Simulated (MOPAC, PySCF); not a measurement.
[Cd(OCH3)(Cl)], neutral singlet in the gas phase. 

Cartesian coordinates (Å):
```xyz
7

Cd     0.0609     0.1591     0.0765
O      0.6821    -0.8375     1.6550
C     -0.1754    -1.1671     2.7153
H     -0.6143    -0.2856     3.2276
H      0.4140    -1.7153     3.4742
H     -1.0152    -1.8313     2.4222
Cl    -0.4693     1.3136    -1.8153
```
Charge 0, spin multiplicity 1.

All levels are single points at this geometry (r2SCAN-D4/def2-SVP); Pople sets use spherical d functions. Orbital energies aren't observables, and empty levels follow the basis.

HF/6-31G* (LANL2DZ on Cd) in PySCF gives gap (eV) = 12.53.

Estimate the gap (eV) from each of these levels: TPSSh-D3(BJ)/def2-TZVP in PySCF; B3LYP/6-311+G** (LANL2DZ on Cd) in PySCF; B3LYP/LANL2DZ in PySCF; BP86/6-31G* (LANL2DZ on Cd) in PySCF; PBE/6-31G* (LANL2DZ on Cd) in PySCF; SVWN5/6-31G* (LANL2DZ on Cd) in PySCF; PM3 in MOPAC; PM6 in MOPAC.


```json
[
 {"level": "TPSSh-D3(BJ)/def2-TZVP in PySCF", "gap (eV)": "4.47"},
 {"level": "B3LYP/6-311+G** (LANL2DZ on Cd) in PySCF", "gap (eV)": "4.90"},
 {"level": "B3LYP/LANL2DZ in PySCF", "gap (eV)": "4.76"},
 {"level": "BP86/6-31G* (LANL2DZ on Cd) in PySCF", "gap (eV)": "3.01"},
 {"level": "PBE/6-31G* (LANL2DZ on Cd) in PySCF", "gap (eV)": "2.99"},
 {"level": "SVWN5/6-31G* (LANL2DZ on Cd) in PySCF", "gap (eV)": "2.88"},
 {"level": "PM3 in MOPAC", "gap (eV)": "9.54"},
 {"level": "PM6 in MOPAC", "gap (eV)": "8.73"}
]
```
